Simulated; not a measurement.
Isomers of C$_{2}$H$_{8}$OSi$_{2}$, relaxed with PBE0-D4/def2-TZVP; electronic energies, one conformer each and not always the lowest. Functionals use def2-TZVPP; CBS adds triple-zeta CCSD(T) − MP2 to the MP2 limit of def2-TZVPP and def2-QZVPP.

Question: Order them by energy at frozen-core CCSD(T)/CBS, lowest first. (Best estimate.)
A. `COC1[SiH2][SiH2]1`
B. `O/C([SiH3])=C/[SiH3]`
C. `O[Si]1([SiH3])CC1`
D. `[SiH3]C[SiH]1CO1`
E. `C1C[SiH2][SiH2]O1`
F. `O[Si@H]1C[C@@H]1[SiH3]`

Answer: E (0.0 kJ/mol), F (33.2 kJ/mol), C (43.9 kJ/mol), D (88.7 kJ/mol), B (162.6 kJ/mol), A (283.9 kJ/mol).

Question: How do B3LYP, PBE0-D4, PBE-D4, B3LYP-D4 place them (kJ/mol, against `C1C[SiH2][SiH2]O1`)? (Best estimate.)

Answer: the program gave:
```
                  isomer  B3LYP  PBE0-D4  PBE-D4  B3LYP-D4
     `COC1[SiH2][SiH2]1`  271.0    272.5   257.1     275.5
     `O[Si]1([SiH3])CC1`   40.5     43.5    38.6      46.0
  `O/C([SiH3])=C/[SiH3]`  148.5    172.7   159.7     151.1
      `[SiH3]C[SiH]1CO1`   83.7     96.8    88.8      89.5
`O[Si@H]1C[C@@H]1[SiH3]`   37.3     43.9    43.5      41.0
```

B3LYP here is the variant with VWN-RPA as its local correlation; programs differ in this.

Wall times of runs on species here (13 atoms): PBE-D4/def2-TZVPP single point (6 runs), 1.8 to 3.9 s each; CCSD(T)/def2-TZVPP single point (6 runs), 2.3 to 4.9 min each. They ran on 4 threads of various Arm Neoverse and Intel Xeon processors. The hosts were shared, so the times are rough. The program was a development build.
